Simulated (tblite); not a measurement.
Species: C4H5N2O2 (doublet state).
Structure used (GFN2-xTB), in Å, numbered top down from 1:
```xyz
13
C4H5N2O2 angstrom
C      1.8169    0.5233    0.5512
O      1.1737   -0.7341    0.6012
C      0.2652   -0.9591   -0.4378
C     -1.0084   -0.1953   -0.2637
N     -1.1675    1.1004   -0.2293
C     -2.4852    1.2103   -0.0262
N     -3.1430    0.1085    0.0600
O     -2.1622   -0.8538   -0.0956
H      1.0965    1.3434    0.6084
H      2.4029    0.6222   -0.3693
H      2.4796    0.5535    1.4126
H      0.7056   -0.6939   -1.4122
H      0.0215   -2.0249   -0.4168
```

Computed values, GFN2-xTB/tblite, gas phase, harmonic and unscaled. Against measured fundamentals such values can be off by several per cent, at times by over 20. One conformer, not necessarily the lowest. Open shells enter through the occupations alone, without spin polarisation, and single modes of such species can be off by tens of per cent.

Harmonic wavenumbers (cm⁻¹): 34.5, 121.1, 138.4, 214.2, 278.7, 354.1, 459.3, 624.2, 648.5, 754.1, 860.2, 905.6, 935.3, 970.3, 1016.8, 1103.6, 1123.4, 1134.3, 1203.5, 1250.8, 1271.5, 1305.1, 1399.1, 1409.1, 1438.5, 1459.0, 1478.7, 1532.3, 2856.3, 2925.5, 2963.6, 2976.5, 3041.4.

A = 5762, B = 1446, C = 1232 MHz; mass 113.035 u (most abundant isotopes); point group C1, symmetry number 1; spin multiplicity 2.

Problem. What is the zero-point energy?

Solution. Half the sum of the wavenumbers: 20094 cm⁻¹ = 57.45 kcal/mol.

Problem. What is S at 298.15 K and 1 bar for an ideal gas of classical rigid rotors and harmonic oscillators?

Solution. Translation 40.11, rotation 27.84, vibration 18.96, spin (R ln 2) 1.38: S = 88.3 cal/(mol K).

Problem. And Cp and H(298.15 K) − H(0)?

Solution. Cp = 27.14 cal/(mol K), of which vibrations give 19.19 (their classical limit is 33 R = 65.6); H(298.15 K) − H(0) = 5.26 kcal/mol without the zero-point energy, 2.89 from vibrations.

Problem. What must be added to the electronic energy to get the Gibbs energy at 298.15 K and 1 bar?

Solution. ZPE + [H(298.15 K) − H(0)] − T·S = 57.45 + 5.26 − 26.32 = 36.39 kcal/mol.

Problem. Blend soft modes into free rotors: weight 1/[1 + (100 cm⁻¹/ν̃)⁴] for the oscillator and the rest for a rotor with moment μB/(μ + B), μ = h/(8π²ν), B = 10⁻⁴⁴ kg m². What vibrational entropy results?

Solution. 17.16 cal/(mol K) in place of 18.96, which changes −T·S at 298.15 K by +0.54 kcal/mol.

Problem. Which modes carry the vibrational entropy at 298.15 K?

Solution. 34.5 cm⁻¹: 5.55; 121.1 cm⁻¹: 3.08; 138.4 cm⁻¹: 2.83; 214.2 cm⁻¹: 2.01; 278.7 cm⁻¹: 1.54; 354.1 cm⁻¹: 1.15 cal/(mol K); the other 27 give 2.81 together.

Problem. How do the functions run with temperature in this model?

Solution. 
```
T (K)  S (cal/(mol K))  Cp (cal/(mol K))  H − H(0) (kcal/mol)  G − H(0) (kcal/mol)  ln q(vib)
  100             66.7              14.9                 1.14                -5.54       1.35
  200             78.9              20.7                 2.92               -12.86       3.06
  300             88.5              27.3                 5.31               -21.23       4.70
  500            105.6              40.3                12.11               -40.67       7.97
  800            127.5              52.7                26.25               -75.73      12.80
 1000            139.8              57.7                37.32              -102.49      15.85
```

q(vib) and H(0) count from the zero-point level.

Hindered rotation and anharmonicity are outside this model. Other conformers, if any are populated, would add a mixing term that is left out. The structure is chiral; the term R ln 2 for an equal mix with its mirror image is left out.

Hardware: one thread, Arm Neoverse V1 (aarch64), shared host with 32 logical CPUs at a one-minute load of 24. Cost: 0.34 s. This covers the Hessian and the dipole derivatives.
